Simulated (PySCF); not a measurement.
C2H5Si, doublet, geometry from GFN2-xTB; DF-MP2/def2-SVP in PySCF.

A correct input:

Input for PySCF:
```python
from pyscf import gto, scf, mp

mol = gto.Mole()
mol.atom = '''
    C     1.619734    0.056699   -0.235519
    Si    0.027293   -0.309356    0.476269
    C    -1.502678    0.330857   -0.475355
    H     2.496467   -0.470912    0.112870
    H     1.839544    1.088766   -0.486028
    H    -1.257801    1.262184   -0.981913
    H    -1.812724   -0.389583   -1.228549
    H    -2.349924    0.515186    0.181094
'''
mol.basis = 'def2-svp'
mol.charge = 0
mol.spin = 1
mol.verbose = 3
mol.build()

mf = scf.UHF(mol)
mf = mf.density_fit(auxbasis='def2-universal-jkfit')
mf.kernel()

pt = mp.MP2(mf, frozen=7)
pt.kernel()
print('E(MP2) = %.10f' % pt.e_tot)
```

It converges to -367.69073 Eh.

Edit:
```diff
-pt = mp.MP2(mf, frozen=7)
+pt = mp.MP2(mf)
 pt.kernel()
```

Task: What happens when this is run?

Result: frozen was left out, so core electrons are correlated in a valence basis. The run ends without an error, but with the wrong result: -367.70540 Eh against -367.69073 Eh for the correct input (-9.20 kcal/mol). Signs: MP2 correlation energy -0.3796 Eh in place of -0.3649 Eh.

Edit:
```diff
-pt = mp.MP2(mf, frozen=7)
+pt = mp.MP2(mf)
 pt.kernel()
+pt.frozen = 7
 print('E(MP2) = %.10f' % pt.e_tot)
```

Task: What happens when this is run?

Result: frozen was set behind kernel(). The run ends without an error, but with the wrong result: -367.70540 Eh against -367.69073 Eh for the correct input (-9.20 kcal/mol). Signs: MP2 correlation energy -0.3796 Eh in place of -0.3649 Eh.

Edit:
```diff
-pt = mp.MP2(mf, frozen=7)
+pt = mf.MP2(frozen=7)
 pt.kernel()
```

Task: Predict the outcome of the edited job.

Result: frozen was passed through mf.MP2(...) on a density-fitted mean field. The run ends without an error, but with the wrong result: -367.70540 Eh against -367.69073 Eh for the correct input (-9.20 kcal/mol). Signs: MP2 correlation energy -0.3796 Eh in place of -0.3649 Eh.
